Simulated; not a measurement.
All-electron atom: Ti3+ in [Ar] 3d1 (the NIST ground configuration). Calculated with a radial shooting solver on a logarithmic mesh with Libxc functionals: scalar-relativistic Kohn-Sham, BLYP, spin-polarised, spherical densities, finite nucleus; open shells are filled with parallel spins first; Fermi nuclear charge, rms radius 3.5921 fm.

Normalised radial functions P(r) = r R(r), r in bohr:

| r | 2p up | 3s up | 3p down |
|---|---|---|---|
| 0.004743 | 0.0076 | 0.0990 | 0.0028 |
| 0.006029 | 0.0120 | 0.1218 | 0.0044 |
| 0.007665 | 0.0188 | 0.1487 | 0.0069 |
| 0.009822 | 0.0299 | 0.1806 | 0.0109 |
| 0.01249 | 0.0466 | 0.2148 | 0.0170 |
| 0.01587 | 0.0721 | 0.2509 | 0.0264 |
| 0.02018 | 0.1106 | 0.2858 | 0.0404 |
| 0.02586 | 0.1701 | 0.3154 | 0.0621 |
| 0.03287 | 0.2539 | 0.3302 | 0.0925 |
| 0.04179 | 0.3721 | 0.3215 | 0.1353 |
| 0.05312 | 0.5326 | 0.2774 | 0.1928 |
| 0.06808 | 0.7475 | 0.1831 | 0.2688 |
| 0.08654 | 0.9996 | 0.0388 | 0.3552 |
| 0.11 | 1.2767 | -0.1505 | 0.4443 |
| 0.1399 | 1.5417 | -0.3572 | 0.5166 |
| 0.1792 | 1.7425 | -0.5323 | 0.5412 |
| 0.2278 | 1.8000 | -0.5904 | 0.4784 |
| 0.2896 | 1.6769 | -0.4707 | 0.2994 |
| 0.3682 | 1.3779 | -0.1501 | -0.0002 |
| 0.4718 | 0.9570 | 0.3303 | -0.3926 |
| 0.5998 | 0.5556 | 0.7936 | -0.7597 |
| 0.7625 | 0.2566 | 1.0826 | -1.0022 |
| 0.9694 | 0.0891 | 1.0901 | -1.0370 |
| 1.242 | 0.0206 | 0.8417 | -0.8611 |
| 1.579 | 0.0032 | 0.5075 | -0.5808 |
| 2.007 | 0.0003 | 0.2317 | -0.3110 |
| 2.552 | 0.0000 | 0.0763 | -0.1271 |
| 3.27 | 0.0000 | 0.0158 | -0.0352 |
| 4.157 | 0.0000 | 0.0020 | -0.0065 |

2p up: eigenvalue -478.54 eV, 0 radial nodes, <r> = 0.290 bohr, 90 % of the charge inside 0.477 bohr. 3s up: eigenvalue -95.332 eV, 2 radial nodes at r = 0.0913, 0.400 bohr, <r> = 0.992 bohr, 90 % of the charge inside 1.48 bohr. 3p down: eigenvalue -70.175 eV, 1 radial node at r = 0.368 bohr, <r> = 1.06 bohr, 90 % of the charge inside 1.62 bohr.

Time and hardware: the run behind this took 0.2 s of wall time on one thread (processor not recorded).
